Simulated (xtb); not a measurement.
C3H7O (SMILES CC(C)=[OH+]), charge +1, singlet, at a GFN2-xTB geometry. Base run: GFN0-xTB in xtb 6.7.1.

The xtb input:
```
$ xtb mol.xyz --gfn 0 --chrg 1 --json

# file mol.xyz
11

C      1.26954243    -0.51583496     0.42347639
C      0.00914533     0.05602927    -0.04131588
C     -1.26760724    -0.54379591     0.33688306
O      0.08605670     1.08994692    -0.77297584
H      1.18030343    -0.95387353     1.41596058
H      1.54213088    -1.33867750    -0.24775418
H      2.07947599     0.21060167     0.37675653
H     -2.08929776    -0.25830725    -0.31950050
H     -1.52117278    -0.20226655     1.34780334
H     -1.19873495    -1.62886268     0.40901627
H     -0.74764167     1.47342013    -1.11273667
```

Variants of this job, named by their change:

| change | ΔE vs base (mEh) | HOMO-LUMO gap (eV) |
|---|---|---|
| base | 0.000 | 4.51 |
| acc = 30 | 0.000 | 4.51 |
| acc = 1000 | 0.000 | 4.51 |
| etemp = 10000 | -13.669 | 4.51 |
| etemp = 10 | 0.000 | 4.51 |
| etemp = 5000 | -0.405 | 4.51 |
